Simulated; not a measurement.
Isolated molecules relaxed with PBE0-D4/def2-TZVP; ΔE leaves out vibrations. CCSD(T)/CBS adds triple-zeta CCSD(T) − MP2 to the extrapolated MP2 energy (def2 sets, frozen cores). This one scheme is used for every species. One conformer a species, not always the lowest.

Consider the hydrogenolysis of a B–N bond: `NB1CS1` + H₂ → `B1CS1` + NH₃.

| species | MP2/def2-SVP energy (Eh) |
| --- | --- |
| `NB1CS1` | -517.20737 |
| H₂ | -1.15525 |
| `B1CS1` | -461.98895 |
| NH₃ | -56.33509 |

Q: Work out ΔE.

A: ΔE = (-461.98895) + (-56.33509) − (-517.20737) − (-1.15525) = 0.03858 Eh = +24.2 kcal/mol. CCSD(T)/CBS gives +19.8 kcal/mol.

Largest T1 diagnostic among the species: 0.016.

In def2-TZVPP, CCSD(T) changes the Hartree–Fock value by +2.0 kcal/mol (the triples alone add +0.5 kcal/mol) and MP2 changes it by +3.6 kcal/mol. At CCSD(T), def2-SVP lies +2.5 kcal/mol from the extrapolated value and def2-TZVPP +0.1 kcal/mol.

Wall-clock times of runs on species here: PBE0-D4/def2-TZVP vibrational analysis (4 runs), 0.15 s to 1.7 min each. They ran on 2 threads of AMD EPYC 7R13 or Arm Neoverse V1 (where recorded). Some shared hosts; development build.
